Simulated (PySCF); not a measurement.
# [Tl(OCH3)2]−: from a saddle point downhill

PySCF 2.14.0, RKS B3LYP, Tl def2-SVP with ECP60, O def2-SVP, C def2-SVP, H def2-SVP; non-relativistic Hamiltonian with scalar-relativistic core potentials where named; density fitting; no spin-orbit coupling. Relaxed within the symmetry of its start, the geometry (C2v) is

```xyz
11

Tl    0.0000    0.0000   -0.4969
O     1.7680    0.0000    0.9393
C     1.8778    0.0000    2.2962
H     2.9506    0.0000    2.6460
H     1.4201    0.8861    2.8159
H     1.4201   -0.8861    2.8159
O    -1.7680    0.0000    0.9393
C    -1.8778    0.0000    2.2962
H    -2.9506    0.0000    2.6460
H    -1.4201   -0.8861    2.8159
H    -1.4201    0.8861    2.8159
```

and its lowest harmonic modes are -100, 20, 48, 82, 98, 115 cm⁻¹ (negative: unstable). It was moved along the lowest mode and relaxed again, within the group C2 that the move left.

(1) Where does it end, and how much lower?

(2) How do the contacts change?

(3) Is the end a minimum?

State: singlet.

## Answers

(1) In C2, 0.007 eV lower, after 10 steps:
```xyz
11

Tl    0.0000    0.0000   -0.4915
O     1.7707    0.0693    0.9405
C     1.8954    0.0622    2.2959
H     2.9024   -0.3108    2.6430
H     1.7993    1.0740    2.7837
H     1.1568   -0.5771    2.8474
O    -1.7707   -0.0693    0.9405
C    -1.8954   -0.0622    2.2959
H    -2.9024    0.3108    2.6430
H    -1.7993   -1.0740    2.7837
H    -1.1568    0.5771    2.8474
```

(2) 
```csv
contact,saddle (Å),end (Å)
Tl1–O2 (OCH3),2.278,2.278
Tl1–O7 (OCH3),2.278,2.278
```


(3) Yes, as far as the noise of the softest modes lets one tell (those above −25 cm⁻¹ count as noise); lowest modes 40, 46, 77, 94, 117, 121 cm⁻¹.

Time and hardware: 4 timed runs behind this (inputs of 11 atoms) needed 43 s to 2.2 min of wall time each, on 2 threads of Arm Neoverse V1. The hosts were shared with other jobs, which can slow a run.
